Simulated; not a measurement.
Species: Si V. Configuration: [Ne]. Calculated with a radial shooting solver on a logarithmic mesh with Libxc functionals: scalar-relativistic Kohn-Sham, TASK exchange with Perdew-Wang LDA correlation, spin-polarised, spherical densities, finite nucleus; meta-GGA in the generalised Kohn-Sham scheme; Fermi nuclear charge, rms radius 3.1224 fm.

Local quantities along the radius. ELF = 1/(1 + alpha^2) is the electron localisation function; alpha = (tau - tau_W)/tau_unif compares the Pauli kinetic energy density with that of the uniform gas (summed over spins). tau is taken from the large components.

r (bohr),ELF,alpha
0.003585,1.000,0.008806
0.004378,1.000,0.008989
0.005348,1.000,0.009256
0.006531,1.000,0.009623
0.007978,1.000,0.01012
0.009744,1.000,0.01078
0.0119,1.000,0.01167
0.01454,1.000,0.01288
0.01775,1.000,0.01455
0.02169,1.000,0.01690
0.02649,1.000,0.02033
0.03235,0.999,0.02549
0.03951,0.999,0.03365
0.04826,0.998,0.04726
0.05895,0.995,0.07150
0.072,0.986,0.1179
0.08794,0.956,0.2133
0.1074,0.852,0.4169
0.1312,0.587,0.8379
0.1602,0.301,1.523
0.1957,0.209,1.948
0.239,0.301,1.523
0.292,0.547,0.9104
0.3566,0.754,0.5713
0.4356,0.845,0.4283
0.532,0.871,0.3848
0.6498,0.858,0.4071
0.7936,0.796,0.5064
0.9694,0.639,0.7511
1.184,0.349,1.366
1.446,0.091,3.168
1.766,0.011,9.583

On this mesh the ELF has minima near r = 0.20 bohr, which separate the shells, and maxima near 0.53 (0.87).

Time and hardware: the run behind this took 0.65 s of wall time on one thread (processor not recorded).
